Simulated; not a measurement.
Species: the californium ion Cf84+. Configuration: [Ne] 3s2 3p2.

Method: scalar-relativistic Kohn-Sham, r2SCAN, spin-polarised, spherical densities, finite nucleus; open shells are filled with parallel spins first (spin-orbit coupling, left out, can overturn this in heavy ions); meta-GGA in the generalised Kohn-Sham scheme; Fermi nuclear charge, rms radius 5.84 fm (estimated from 0.836 A^(1/3) + 0.57 fm); computed with a radial shooting solver on a logarithmic mesh with Libxc functionals.

Energy parts (eV):
| part | energy |
|---|---|
| total | -624665.21 |
| kinetic | 801831.01 |
| electron-nucleus | -1463691.88 |
| Hartree | 43399.18 |
| exchange-correlation | -6203.52 |

Orbitals (lengths in bohr, moments of r in powers of bohr; r(90%) holds 90 % of the orbital's charge):
| orbital | occ. | eigenvalue (eV) | r(90%) | <r^4> | <r> |
|---|---|---|---|---|---|
| 1s up | 1 | -144064.3 | 0.0231 | 1.386e-07 | 0.01239 |
| 1s down | 1 | -144046.7 | 0.0231 | 1.386e-07 | 0.01239 |
| 2s up | 1 | -34106.61 | 0.0805 | 0.00001750 | 0.05147 |
| 2s down | 1 | -34098.59 | 0.0805 | 0.00001747 | 0.05146 |
| 2p up | 3 | -29213.59 | 0.0796 | 0.00001669 | 0.04867 |
| 2p down | 3 | -29199.13 | 0.0795 | 0.00001666 | 0.04867 |
| 3s up | 1 | -13734.67 | 0.184 | 0.0004869 | 0.1260 |
| 3s down | 1 | -13682.29 | 0.184 | 0.0004883 | 0.1261 |
| 3p up | 2 | -12326.46 | 0.191 | 0.0005582 | 0.1286 |
| 3p down | 0 | -12275.20 | 0.191 | 0.0005598 | 0.1287 |

The highest occupied level is 3p up at -12326.5 eV. The density falls to 0.001 e/bohr^3 at r = 0.41 bohr.

Cost: the run behind this took 0.13 s of wall time on one thread (processor not recorded).
